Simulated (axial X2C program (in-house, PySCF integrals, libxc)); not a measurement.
The numbers below are computed, except where a source is named.
HsSi⁺: input and output of an EOM-IP-CCSD run

Program: an axial X2C code built on PySCF integrals.

Input and command:
```json
{"zs": [108, 14], "q": 1, "bas": ["dyall-cv3z", "dyall-v3z"], "r0": 2.5, "eom": "ip", "rq": 0, "thr": -2.0, "nmax": 95, "grid": [1, 0.96, 1.045, 0.92, 1.09, 1.15]}
```
```bash
python soeom.py task.json out
```

Keys: zs atomic numbers; q charge; bas basis sets; r0 starting distance in Å; eom kind of EOM run; rq charge at which the geometry is sought; thr threshold in hartree for freezing inner shells (an s shell follows its p shell); nmax most natural virtual spinors; grid distances as factors.

Output at R = 2.171 Å (near the PBE0 minimum at charge 0 of the determinant lowest at the starting distance; the state shown can have its own minimum elsewhere), reference HsSi:

```
two-component X2C + atomic mean field  HF
basis functions 267  fitting functions 1240  grid points 5080
iter        total energy     max residual
   1     -43052.242533386     3.24e+00
   2     -43052.294497539     2.23e-02
   3     -43052.295963731     6.71e-02
   4     -43052.296374725     3.25e-02
   5     -43052.296641436     4.93e-03
   6     -43052.296786681     2.08e-02
   7     -43052.296919640     1.45e-02
   8     -43052.297006829     5.40e-04
   9     -43052.297024434     2.72e-03
  10     -43052.297033078     1.58e-03
  11     -43052.297034928     2.06e-04
  12     -43052.297035519     3.35e-04
  13     -43052.297035689     2.37e-04
  14     -43052.297035770     3.41e-05
  15     -43052.297035811     9.25e-05
  16     -43052.297035823     5.68e-05
  17     -43052.297035825     9.26e-06
  18     -43052.297035826     4.68e-06
  19     -43052.297035826     4.16e-06
  20     -43052.297035826     1.00e-06
converged
one-electron -58702.37465045  Coulomb 16011.35766508  exact exchange -675.21173524  xc functional 0.00000000  nuclear repulsion 368.54718697  atomic mean-field constant -54.61550218
correlated 12  virtual 302  natural virtual 94  E(MP2) -0.399312680  MP2 remainder -0.021886867
iter   CCSD correlation   residual
   1     -0.336789648   2.85e-01
   2     -0.357470836   1.35e-01
   3     -0.363674397   5.14e-02
   4     -0.364345305   2.21e-02
   5     -0.364848296   1.23e-02
   6     -0.364929694   5.77e-03
   7     -0.364950999   2.83e-03
   8     -0.365001650   1.31e-03
   9     -0.364986725   6.57e-04
  10     -0.365000000   2.98e-04
  11     -0.364992890   1.57e-04
  12     -0.364993174   8.41e-05
  13     -0.364993138   4.68e-05
  14     -0.364993170   2.58e-05
  15     -0.364993257   1.34e-05
  16     -0.364993334   7.44e-06
  17     -0.364993226   4.17e-06
  18     -0.364993241   2.49e-06
(T) -0.028014325  T1 0.0496  D1 0.0857  max T2 0.078
EOM-IP-CCSD roots
2*Omega      energy/Eh   energy/eV  one-particle weight
    1       0.31467964      8.5629      0.920
    1       0.35497556      9.6594      0.931
    1       0.36743427      9.9984      0.904
    1       0.47455117     12.9132      0.017
    3       0.31552482      8.5859      0.941
    3       0.36004118      9.7972      0.920
    3       0.43344527     11.7946      0.001
    5       0.44977355     12.2390      0.000
```
T1 in the output is the amplitude norm over the root of the electron number; divide by √2 for the Lee–Taylor value.

Reference electrons by ω block (each with its −ω partner): 1/2: 34, 3/2: 18, 5/2: 7, 7/2: 2. Root energies count from the CCSD energy of the reference. The reference has large amplitudes (orbital relaxation or multireference character). The reference need not be the lowest state of its species. All roots sought are printed; those with a small one-particle weight need a further excitation, are placed far too high, and may in truth lie low or lowest. Inner shells are frozen, and levels at this size can be off by some tenths of an eV.

Run time: the run behind this (2 atoms in its input) took 15 s on one thread of Arm Neoverse N1. The host was shared with other jobs.
